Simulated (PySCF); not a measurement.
IRb, triplet, at the geometry of the source list (a higher spin typed on purpose: for a closed-shell molecule this is an excited state) (core potentials on I, Rb).

Input for PySCF:
```python
from pyscf import gto, scf, dft

mol = gto.M(
    atom='''
Rb   -1.08960000   -0.77400000   -0.92830000
I     1.08960000    0.77400000    0.92830000
''',
    basis='def2-sv(p)',
    ecp={'I': 'def2-sv(p)', 'Rb': 'def2-sv(p)'},
    spin=2,
    verbose=4,
)

mf = dft.UKS(mol)
mf.xc = 'tpss'
mf.kernel()
mf.analyze()
```

Task: What does this run give for the HOMO energy, <S^2>, nuclear repulsion energy, total energy, dipole moment?

Result: 
The HOMO energy is -2.14 eV and the <S^2> is 2.001. The nuclear repulsion energy comes out as 36.5840 Eh and the total energy is -321.6275 Eh. The dipole moment comes out as 2.13 D.

These values belong to the state on which the SCF converged, which isn't shown to be the lowest.
